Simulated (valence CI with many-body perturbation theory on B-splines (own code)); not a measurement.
**Pa40+: calculated level list**

Computed by configuration interaction combined with many-body perturbation theory (CI+MBPT): five valence electrons over a frozen Dirac-Fock core [Kr] 4d10, radial functions for each j: 7 s, 7 p, 7 d, 7 f, 4 g, 2 h, with the one-electron correlation potential Σ1, the two-electron term Σ2, the three-electron term Σ3, Breit, model QED; selected CI, second order for the rest, scaled by the run's own slope (own B-spline code, finite nucleus).

The last digits are not significant, and no measured levels were compared; by estimate large intervals hold to a few tenths of a per cent, small ones and those within an open d or f shell to about a per cent. Among the levels kept, up to 950 cm⁻¹ of a level comes from second order outside the variational space, and about a tenth of that is noise between levels of different J, which matters for small intervals. Only levels of the ground parity were solved; by the run's estimate the other parity begins above the list, which can be wrong where configurations are misplaced.

Levels 91 to 135 of 194, with energies above the lowest level, (4f5/2^5) J=5/2. "Leading %" is the weight of the configuration and term that name the level; weights of strongly mixed levels are sums over their largest components and can fall short. In the jj column 3d3/2^4 stands for four electrons in 3d with j = 3/2. Lifetimes count E1, E2, E3, M1 and M2 decay at the calculated energies, and are blank where another channel may lead or the interval is too uncertain; long ones can be off by a factor of two.

| No. | Configuration | Term | J | E (cm⁻¹) | Leading % | Second component | Lifetime | Leading jj |
| --- | --- | --- | --- | --- | --- | --- | --- | --- |
| 91 | 4f5 | 2D° | 3/2 | 363950 | 44 | 18 % 4f5 4P° | 34.2 μs | 4f5/2^2 4f7/2^3 (74 %) |
| 92 | 4f5 | 4H° | 9/2 | 366160 | 37 | 19 % 4f5 4F° | 73.3 μs | 4f5/2^3 4f7/2^2 (61 %) |
| 93 | 4f5 | 2F° | 7/2 | 367350 | 45 | 27 % 4f5 4F° | 46.5 μs | 4f5/2^2 4f7/2^3 (84 %) |
| 94 | 4f5 | 4I° | 13/2 | 368730 | 33 | 19 % 4f5 2K° | 53.4 μs | 4f5/2^2 4f7/2^3 (74 %) |
| 95 | 4f5 | 4F° | 5/2 | 374490 | 29 | 23 % 4f5 2D° | 34.8 μs | 4f5/2^2 4f7/2^3 (55 %) |
| 96 | 4f5 | 4D° | 1/2 | 376760 | 61 | 23 % 4f5 4P° | 76.8 μs | 4f5/2^3 4f7/2^2 (54 %) |
| 97 | 4f5 | 2H° | 11/2 | 377080 | 43 | 27 % 4f5 2I° |  | 4f5/2^2 4f7/2^3 (78 %) |
| 98 | 4f5 | 2L° | 17/2 | 378890 | 92 |  | 83.0 μs | 4f5/2^2 4f7/2^3 (88 %) |
| 99 | 4f5 | 4D° | 5/2 | 380780 | 29 | 22 % 4f5 2F° | 34.0 μs | 4f5/2^2 4f7/2^3 (53 %) |
| 100 | 4f5 | 2F° | 7/2 | 383500 | 29 | 28 % 4f5 4F° | 56.4 μs | 4f5/2^3 4f7/2^2 (62 %) |
| 101 | 4f5 | 4I° | 9/2 | 383550 | 35 | 23 % 4f5 4G° | 21.6 μs | 4f5/2^2 4f7/2^3 (55 %) |
| 102 | 4f5 | 2I° | 13/2 | 385370 | 42 | 21 % 4f5 4H° | 52.8 μs | 4f5/2^2 4f7/2^3 (72 %) |
| 103 | 4f5 | 2P° | 3/2 | 386090 | 25 | 25 % 4f5 4F° | 45.0 μs | 4f5/2^2 4f7/2^3 (60 %) |
| 104 | 4f5 | 2I° | 11/2 | 388220 | 42 | 21 % 4f5 4G° |  | 4f5/2^2 4f7/2^3 (75 %) |
| 105 | 4f5 | 2K° | 15/2 | 389990 | 22 | 22 % 4f5 4I° | 22.3 μs | 4f5/2^2 4f7/2^3 (49 %) |
| 106 | 4f5 | 2F° | 5/2 | 392070 | 33 | 25 % 4f5 2D° | 50.4 μs | 4f5/2^2 4f7/2^3 (75 %) |
| 107 | 4f5 | 2H° | 9/2 | 394700 | 35 | 24 % 4f5 4H° | 36.2 μs | 4f5/2^2 4f7/2^3 (78 %) |
| 108 | 4f5 | 2G° | 7/2 | 399280 | 22 | 20 % 4f5 2F° | 47.2 μs | 4f5/2^2 4f7/2^3 (50 %) |
| 109 | 4f5 | 2K° | 13/2 | 400890 | 35 | 26 % 4f5 4I° | 15.1 μs | 4f5/2 4f7/2^4 (52 %) |
| 110 | 4f5 | 2H° | 9/2 | 401380 | 37 | 31 % 4f5 2G° | 63.8 μs | 4f5/2^3 4f7/2^2 (53 %) |
| 111 | 4f5 | 4G° | 7/2 | 403260 | 30 | 21 % 4f5 4D° | 28.0 μs | 4f5/2^2 4f7/2^3 (79 %) |
| 112 | 4f5 | 2I° | 11/2 | 407170 | 34 | 22 % 4f5 4G° |  | 4f5/2^2 4f7/2^3 (63 %) |
| 113 | 4f5 | 2K° | 15/2 | 407480 | 53 | 23 % 4f5 2L° | 26.4 μs | 4f5/2^2 4f7/2^3 (58 %) |
| 114 | 4f5 | 2P° | 1/2 | 410530 | 43 | 31 % 4f5 4P° |  | 4f5/2^2 4f7/2^3 (64 %) |
| 115 | 4f5 | 2M° | 17/2 | 410920 | 46 | 29 % 4f5 4K° | 43.4 μs | 4f5/2^2 4f7/2^3 (66 %) |
| 116 | 4f5 | 2I° | 13/2 | 413910 | 28 | 25 % 4f5 4H° |  | 4f5/2^2 4f7/2^3 (63 %) |
| 117 | 4f5 | 2D° | 3/2 | 415340 | 40 | 19 % 4f5 4F° | 92.1 μs | 4f5/2^2 4f7/2^3 (63 %) |
| 118 | 4f5 | 2F° | 7/2 | 417310 | 41 | 13 % 4f5 2G° | 31.1 μs | 4f5/2^2 4f7/2^3 (60 %) |
| 119 | 4f5 | 2G° | 9/2 | 420400 | 30 | 21 % 4f5 2H° |  | 4f5/2^2 4f7/2^3 (40 %) |
| 120 | 4f5 | 2F° | 5/2 | 426470 | 29 | 22 % 4f5 4F° | 23.9 μs | 4f5/2^2 4f7/2^3 (41 %) |
| 121 | 4f5 | 4K° | 17/2 | 426950 | 52 | 15 % 4f5 4L° | 26.8 μs | 4f5/2 4f7/2^4 (74 %) |
| 122 | 4f5 | 2K° | 13/2 | 427280 | 42 | 36 % 4f5 2I° |  | 4f5/2^2 4f7/2^3 (77 %) |
| 123 | 4f5 | 4G° | 7/2 | 427960 | 26 | 21 % 4f5 2G° | 12.7 μs | 4f5/2 4f7/2^4 (82 %) |
| 124 | 4f5 | 2M° | 19/2 | 430500 | 90 | 6 % 4f5 2N° | 78.2 μs | 4f5/2^2 4f7/2^3 (90 %) |
| 125 | 4f5 | 4G° | 9/2 | 430770 | 31 | 18 % 4f5 4F° |  | 4f5/2^2 4f7/2^3 (69 %) |
| 126 | 4f5 | 2M° | 19/2 | 433780 | 56 | 27 % 4f5 4L° | 28.7 μs | 4f5/2 4f7/2^4 (90 %) |
| 127 | 4f5 | 2H° | 11/2 | 434530 | 40 | 37 % 4f5 4H° |  | 4f5/2^2 4f7/2^3 (62 %) |
| 128 | 4f5 | 2K° | 15/2 | 434750 | 72 | 17 % 4f5 4K° | 57.3 μs | 4f5/2^2 4f7/2^3 (75 %) |
| 129 | 4f5 | 2P° | 1/2 | 435190 | 46 | 37 % 4f5 4D° |  | 4f5/2 4f7/2^4 (51 %) |
| 130 | 4f5 | 2N° | 21/2 | 436270 | 54 | 24 % 4f5 2O° | 25.6 μs | 4f5/2 4f7/2^4 (95 %) |
| 131 | 4f5 | 4D° | 5/2 | 438110 | 30 | 27 % 4f5 2F° | 16.7 μs | 4f5/2 4f7/2^4 (44 %) |
| 132 | 4f5 | 4F° | 3/2 | 438370 | 45 | 43 % 4f5 4D° |  | 4f5/2^2 4f7/2^3 (90 %) |
| 133 | 4f5 | 2H° | 11/2 | 440630 | 33 | 26 % 4f5 2I° |  | 4f5/2^2 4f7/2^3 (61 %) |
| 134 | 4f5 | 4F° | 9/2 | 441850 | 36 | 21 % 4f5 4H° |  | 4f5/2^2 4f7/2^3 (67 %) |
| 135 | 4f5 | 2F° | 5/2 | 442020 | 43 | 17 % 4f5 4F° | 45.8 μs | 4f5/2^2 4f7/2^3 (47 %) |

Where two levels of one J and parity lie close, their mixing, g and order are uncertain.

Cost: the run behind this took 6 min of wall time on one thread of Intel Xeon at 2.3 GHz. The host was shared with other jobs.
